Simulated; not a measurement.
Problem. The mean radii <r> (bohr) of the occupied orbitals of an atom or ion are listed with their occupations. Method: non-relativistic Kohn-Sham, PBE, spin-polarised, spherical densities, point nucleus; computed with a radial shooting solver on a logarithmic mesh with Libxc functionals.

| orbital | occ. | <r> |
|---|---|---|
| 1s up | 1 | 0.01608 |
| 1s down | 1 | 0.01608 |
| 2s up | 1 | 0.06666 |
| 2s down | 1 | 0.06665 |
| 2p up | 3 | 0.05619 |
| 2p down | 3 | 0.05617 |
| 3s up | 1 | 0.1570 |
| 3s down | 1 | 0.1570 |
| 3p up | 3 | 0.1477 |
| 3p down | 3 | 0.1478 |
| 3d up | 1 | 0.1265 |

Name the element and its charge. Open shells, if any, are filled with parallel spins first.

Solution. Z = 94, plutonium, charge +75: Pu75+ in [Ar] 3d1. The 1s radius gives Z: for a bare nucleus <r> = 1.5/Z, 0.01596 bohr for Z = 94, and screening makes it slightly larger (0.01608 here). The occupations add up to 19, and the charge is Z minus that.

Timing: the calculation behind this took 0.1 s of wall time on one thread (processor not recorded).
